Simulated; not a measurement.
The numbers below are computed, except where a source is named.
All-electron atom: Sr IV in [Ar] 3d10 4s2 4p4.5 5s0.5 (fractional occupations, a model configuration). Level of theory: scalar-relativistic Kohn-Sham, BP86, spin-unpolarised, spherical densities, point nucleus (a radial shooting solver on a logarithmic mesh with Libxc functionals).

Unscreened Slater integrals over Kohn-Sham orbitals (cm^-1). Empty in this configuration: 4d.

integral    value
F0(5s,5s)   63768
F0(5s,4p)   78248
G1(5s,4p)  7305.0
F0(5s,4s)   79552
G0(5s,4s)  4713.0
F0(5s,3d)   86535
G2(5s,3d)  2743.9
F0(5s,4d)   73674
G2(5s,4d)   17771
F0(4p,4p)  134050
F2(4p,4p)   70972
F0(4p,4s)  141340
G1(4p,4s)   95745
F0(4p,3d)  173240
F2(4p,3d)   39117
G1(4p,3d)   12916
G3(4p,3d)   12248
F0(4p,4d)  111610
F2(4p,4d)   54318
G1(4p,4d)   66334
G3(4p,4d)   40556
F0(4s,4s)  150190
F0(4s,3d)  190890
G2(4s,3d)   16284
F0(4s,4d)  115460
G2(4s,4d)   45945
F0(3d,3d)  403450
F2(3d,3d)  195980
F4(3d,3d)  123910
F0(3d,4d)  131680
F2(3d,4d)   21977
F4(3d,4d)  9265.5
G0(3d,4d)  7456.1
G2(3d,4d)  8052.6
G4(3d,4d)  5969.7
F0(4d,4d)   98029
F2(4d,4d)   50276
F4(4d,4d)   33078

Derived for the open shells (J is the average intra-shell exchange parameter used in DFT+U). 4p: J = F2/5 = 14190 cm^-1.

Cost: the calculation behind this needed 0.14 s (wall time) on one thread (processor not recorded).
